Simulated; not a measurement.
## Ligand exchange: In(CH3)(OH)2 + CH4MgO2 → In(OH)3 + C2H6MgO

Species: In(CH3)(OH)2, singlet; CH4MgO2 `C[O][Mg][OH]`, singlet; In(OH)3, singlet; C2H6MgO `C[O][Mg][CH3]`, singlet. The partners trade CH3 for OH: In–CH3 and Mg–OH bonds give way to In–OH and Mg–CH3.

Shapes, held fixed at every level: PBE0-D4/def2-TZVP. Flexible molecules stand in one conformer, not always the lowest. Programs: an electronic-structure code. Electronic energies: no zero-point or thermal term.

```
              level                    kind  ΔE (kJ/mol)  less CCSD(T)/def2-TZVPP core time (sum over the molecules)
B3LYP-D4/def2-TZVPP           global hybrid        +97.4                     +0.6                               40 s
 wB97M-V/def2-TZVPP  range-separated hybrid        +96.7                     -0.1                            1.7 min
 wB97X-V/def2-TZVPP  range-separated hybrid        +96.8                      0.0                               74 s
  B2PLYP/def2-TZVPP           double hybrid        +97.4                     +0.6                               52 s
       MP2/def2-SVP     perturbation theory       +104.3                     +7.5                                  –
      CCSD/def2-SVP   coupled cluster or CI       +105.0                     +8.2                                  –
 CCSD(T)/def2-TZVPP   coupled cluster or CI        +96.8                      0.0                             13 min
```

The highest level, CCSD(T)/def2-TZVPP, gives ΔE = +96.8 kJ/mol; the levels span +96.7 to +105.0. The column of differences is taken from that level and isn't an error. No measured value is set beside it here. For atoms past krypton def2 sets carry core potentials with scalar relativity. Outer-core shells of In, Mg are correlated, in sets that cover them unevenly. Core time is wall time times threads, on shared x86 and Arm servers, and rough.

Cost: 26 timed runs behind this (inputs of 7 to 10 atoms) needed 2.1 s to 4.6 min of wall time each (median 6.5 s), on 2 to 4 threads of AMD EPYC 7R13 (where recorded), plus one NVIDIA H100 GPU for 2 of the runs. Among them: B3LYP-D4/def2-TZVPP single point (4 runs, 7 to 10 atoms), 2.3 to 5.5 s each on 2 to 4 threads; PBE0-D4/def2-TZVP vibrational analysis (2 runs, 7 to 9 atoms), 1.9 to 4.6 min each on 2 to 4 threads. Each time covers all that its run computed. Some hosts and some GPUs were shared, so the times are rough. The program was a development build.
